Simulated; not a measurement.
The structure below was handed to an optimiser as a first guess. WF4(OH) (intended: SMILES [OH][W]([F])([F])([F])[F]), positions of W1 and F4 exchanged.

```xyz
7

W     -1.6354     0.2028    -1.0011
F      1.5455    -1.2345    -0.4228
F     -1.2179     0.2253     1.3965
F     -0.0428    -0.3728    -0.0428
F     -0.7368    -2.0677    -0.0971
O      0.8482     1.1836     0.0301
H      1.2391     2.0632     0.1372
```
Charge 0, spin multiplicity 2.

Problem. What does the optimisation end at, by PBE0/def2-TZVP with def2 ECPs, unrestricted?

Solution. After 41 energy evaluations the energy has fallen by 479.5 kcal/mol and the intended bonds are there. Against the start: Newly counted as bonds: W1–F2 (3.54 → 1.90 Å), W1–O6 (2.86 → 1.85 Å). The end point (Cs): minimum.

Final geometry:
```xyz
7

W     -0.2266    -0.3245     0.1171
F      1.3209    -0.7142    -0.9185
F     -1.7608     0.0402     1.1437
F      0.5379    -1.1263     1.5731
F     -1.2973    -0.8692    -1.2628
O      0.3056     1.4418    -0.0679
H      1.1202     1.5522    -0.5848
```

At the end point <S²> = 0.75. Spin–orbit coupling is left out, which matters for heavy atoms. The multiplicity was held at 2; other spin states were not compared, and one may lie lower. Bonds are judged by distance (1.2 times the sum of covalent radii, 1.32 for bridging hydrogen, 1.5 where pieces are held stiffly; atoms across a flat four-ring of two O, N, S or halogen bridges, and doubly bridged s-block atoms, are not joined).

The first relaxation and Hessian took very roughly 30 core-minutes.
